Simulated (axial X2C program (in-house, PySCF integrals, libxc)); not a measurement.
# Ω levels of NCmN²⁺ from open-shell CI on f(δφ)2 f(π)0

Computed with an axial X2C code built on PySCF integrals: two-component X2C with atomic mean-field Coulomb and Gaunt terms, basis N dyall-v2z, Cm dyall-v2z (cores contracted in-house). Orbitals come from Hartree–Fock averaged over the configuration Cm f(δφ)2 f(π)0; CI then distributes these electrons over the f(δφ), f(π) shells of Cm.

N–Cm–N held linear, both bonds 1.607 Å (near the minimum of the configuration average).

Active spinors (ω > 0):

| shell | ω | ε (eV) | character |
| --- | --- | --- | --- |
| f(δφ) | 5/2 | -17.95 | 100% Cm f |
| f(δφ) | 3/2 | -17.31 | 96% Cm f |
| f(δφ) | 7/2 | -16.56 | 100% Cm f |
| f(δφ) | 5/2 | -16.23 | 100% Cm f |
| f(π) | 1/2 | -12.79 | 48% N p, 38% Cm f, 14% Cm p |
| f(π) | 3/2 | -11.96 | 50% N p, 36% Cm f, 13% Cm p |

Lowest levels of this model:

```csv
Ω,energy (cm⁻¹),g∥,configuration
0,0,0.00,100% f(δφ)2
4,61,6.27,100% f(δφ)2
1,6386,2.83,100% f(δφ)2
5,7056,10.08,100% f(δφ)2
6,10910,13.44,100% f(δφ)2
1,11935,2.86,100% f(δφ)2
0,12538,0.00,100% f(δφ)2
0,13860,0.00,100% f(δφ)2
2,18580,5.78,100% f(δφ)2
0,23247,0.00,100% f(δφ)2
6,23421,12.56,100% f(δφ)2
1,24729,2.54,100% f(δφ)2
```

g∥ is the magnitude of 2⟨Lz + ge Sz⟩ for the +Ω component.

This point took 1.8 s on 1 thread of AMD EPYC 9R45 96-Core Processor (Zen 5), with other jobs on the host.

There is no dynamic correlation: spin–orbit spacings and, for f shells, spacings inside one term are the most reliable numbers, splittings between terms come out too wide, and energies between configurations are not reliable, so the lowest level need not be the ground state of the molecule. At most 6 roots were kept for each Ω > 0 (twice that for Ω = 0) within 3.5 eV of the lowest, so higher up levels can be missing between those listed; levels with Ω > 0 are doubly degenerate and listed once, Ω = 0 levels singly. Some active spinors are only partly of the character that their shell is named for, so the shell names and counts are nominal. States that fill the shells left empty in the average are placed too high. Along the bond the averaged SCF switches between close solutions, so this one may not be the lowest. The molecule was held linear; bending was not examined.
